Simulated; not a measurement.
Someone proposes this structure and relaxes it. Cl2Cu2, start arrangement: linear chain, atoms in the order Cu-Cl-Cu-Cl.

```xyz
4

Cu     0.0000     0.0000    -3.4495
Cl     0.0000     0.0000    -1.1498
Cu     0.0000     0.0000     1.1498
Cl     0.0000     0.0000     3.4495
```
Charge 0, spin multiplicity 1.

The numbers are results of PBE0-D3(BJ)/def2-TZVP, restricted as run, not measurements.

After 5 energy evaluations the energy has fallen by 0.393 eV and the network of the start is kept, and the end is a linear chain Cu–Cl–Cu–Cl. The end point (C∞v): saddle of order 2, 80i, 80i cm⁻¹. The lowest imaginary mode moves mainly Cl2. The symmetry of the start probably held the run here.
Displaced along the imaginary mode, the structure relaxes by a further 1.20 eV and now the atoms rearrange to a network that is planar, 4 bonds (2 Cl with 2 neighbours, 2 Cu with 2 neighbours). Newly counted as bonds: Cu1–Cl4 (6.39 → 2.26 Å). The end point (D2h): minimum.

Final geometry:
Distances (Å): Cu1–Cl2 2.259, Cu1–Cl4 2.260, Cl2–Cu3 2.259, Cu3–Cl4 2.260; angles (°): Cl2–Cu1–Cl4 115.3, Cu1–Cl2–Cu3 64.7, Cl2–Cu3–Cl4 115.3, Cu1–Cl4–Cu3 64.7.

Bonds are judged by distance (1.2 times the sum of covalent radii, 1.32 for bridging hydrogen, 1.5 where pieces are held stiffly; atoms across a flat four-ring of two O, N, S or halogen bridges, and doubly bridged s-block atoms, are not joined).
